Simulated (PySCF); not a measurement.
Mayer bond orders and bond lengths

Compound: C6H10FNSi2.
Numbering: `[CH3:1][SiH2:2][Si@H:3]([F:4])[c:5]1[cH:6][cH:7][n:8][cH:9][cH:10]1` (hydrogens: H11, H12, H13 on C1; H14, H15 on Si2; H16 on Si3; H17 on C6; H18 on C7; H19 on C9; H20 on C10)

Structure used (GFN2-xTB), in Å, numbered top down from 1:
```xyz
20
C6H10FNSi2 angstrom
C      2.543   -0.448    0.876
Si     2.497    0.395   -0.827
Si     0.397    0.129   -1.759
F      0.052    1.454   -2.629
C     -0.970    0.034   -0.455
C     -1.159   -1.114    0.312
C     -2.140   -1.125    1.288
N     -2.922   -0.089    1.545
C     -2.752    1.005    0.823
C     -1.799    1.117   -0.177
H      3.516   -0.329    1.344
H      1.802   -0.029    1.551
H      2.349   -1.514    0.798
H      3.532   -0.216   -1.676
H      2.874    1.805   -0.649
H      0.150   -0.935   -2.733
H     -0.549   -1.989    0.144
H     -2.312   -2.002    1.899
H     -3.412    1.829    1.061
H     -1.702    2.033   -0.739
```

Bond orders from the PBE0/pcSseg-1 density (PySCF). Isolated species at its GFN2-xTB geometry (one conformer only).

**Question.** How far do the computed orders between heavy atoms stray from the drawn ones?

**Answer.** The largest departure is 0.157, at Si3–C5 (drawn single, 0.843), counting aromatic bonds as 1.5. Drawn single, order below 0.88: Si3–C5 (0.843). The bonds drawn aromatic range from 1.38 to 1.48.

**Question.** Set the Mayer orders of the bonds beside their lengths.

**Answer.** 
| bond | drawn as | length (Å) | Mayer order |
| --- | --- | --- | --- |
| C1–Si2 | single | 1.900 | 0.953 |
| Si2–Si3 | single | 2.313 | 0.888 |
| Si3–F4 | single | 1.623 | 0.891 |
| Si3–C5 | single | 1.891 | 0.843 |
| C5–C6 | aromatic | 1.393 | 1.384 |
| C6–C7 | aromatic | 1.384 | 1.405 |
| C7–N8 | aromatic | 1.323 | 1.479 |
| N8–C9 | aromatic | 1.322 | 1.477 |
| C9–C10 | aromatic | 1.385 | 1.391 |
| C10–C5 | aromatic | 1.392 | 1.410 |
| C1–H11 | single | 1.086 | 0.959 |
| C1–H12 | single | 1.087 | 0.953 |
| C1–H13 | single | 1.087 | 0.956 |
| Si2–H14 | single | 1.471 | 0.930 |
| Si2–H15 | single | 1.471 | 0.941 |
| Si3–H16 | single | 1.463 | 0.912 |
| C6–H17 | single | 1.080 | 0.962 |
| C7–H18 | single | 1.083 | 0.971 |
| C9–H19 | single | 1.083 | 0.970 |
| C10–H20 | single | 1.079 | 0.964 |

By pair of heavy elements: C–Si: lowest Si3–C5 (0.843, 1.891 Å), highest C1–Si2 (0.953, 1.900 Å); in 1 of the 1 pairs the longer bond (by over 0.003 Å) has the higher order (by 0.02 or more). C–C: lowest C5–C6 (1.384, 1.393 Å), highest C10–C5 (1.410, 1.392 Å). C–N: all 2 within 0.02 of one another (1.477 to 1.479).

**Question.** Sum the orders of all bonds at each heavy atom with more than one neighbour and set the sums beside the valence in the SMILES.

**Answer.** C1 3.821 (drawn 4), Si2 3.712 (drawn 4), Si3 3.534 (drawn 4), C5 3.637 (drawn 4), C6 3.751 (drawn 4), C7 3.855 (drawn 4), N8 2.956 (drawn 3), C9 3.838 (drawn 4), C10 3.765 (drawn 4). Orders between atoms that aren't bonded are not in these sums.

For a closed shell the Mayer order of atoms A and B is Σ (PS)μν (PS)νμ over the basis functions μ on A and ν on B, with P the density and S the overlap matrix.

The PBE0/pcSseg-1 NMR shielding run behind this (20 atoms in its input) needed 1.9 min of wall time on one thread of Arm Neoverse N1, with a peak memory of 1.1 GiB. The host was shared with other jobs, which can slow a run.
